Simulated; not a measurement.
Results at the PBE0-D4/def2-TZVP geometry: LUMO energy (PBE0/def2-TZVPP) -0.17 eV; size of the dipole moment (ωB97M-V/def2-TZVPP) 1.42 D; HOMO energy (B3LYP/def2-TZVPP) -7.89 eV.

Each molecule was computed in one conformer, which needn't be the lowest.

(1) Which molecule gave them?
A. `CC(C)(C)C[Si](C)(F)F`
B. `CO[SiH2]Cl`
C. `CO[SiH]([SiH3])Cl`
D. `C[Si](C)(N)F`

## Answers

(1) C. The others give `CC(C)(C)C[Si](C)(F)F`: 0.72, 2.15, -8.16; `CO[SiH2]Cl`: 0.49, 1.52, -8.43; `C[Si](C)(N)F`: 0.82, 1.55, -7.47.

B3LYP here is the variant with VWN-RPA as its local correlation; programs differ in this.

Wall-clock times of runs on species here: PBE0-D4/def2-TZVP vibrational analysis (3 runs), 2 to 3.2 min each. They ran on 2 to 4 threads of Arm Neoverse V2 or Intel Xeon at 2.8 GHz (where recorded). Some shared hosts; development build.
